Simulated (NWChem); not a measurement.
```json
[
 {"": "A", "SMILES": "CO[Si]C", "formula": "C2H6OSi, singlet", "geometry optimised at": "PBE0/def2-SVP"},
 {"": "B", "SMILES": "C1CC1O", "formula": "C3H6O", "geometry optimised at": "PBE0/def2-SVP"},
 {"": "C", "SMILES": "O=CC[SiH3]", "formula": "C2H6OSi", "geometry optimised at": "PBE0/def2-SVP"},
 {"": "D", "SMILES": "C1C[SiH2]O1", "formula": "C2H6OSi", "geometry optimised at": "PBE0/def2-SVP"}
]
```

Q: Rank by dipole moment, lowest first, as NWChem gives it at CAM-B3LYP/def2-SVP. Flexible species stand in one conformer each, which need not be the lowest.

A: B (1.50 D), D (1.86 D), A (2.20 D), C (2.59 D)
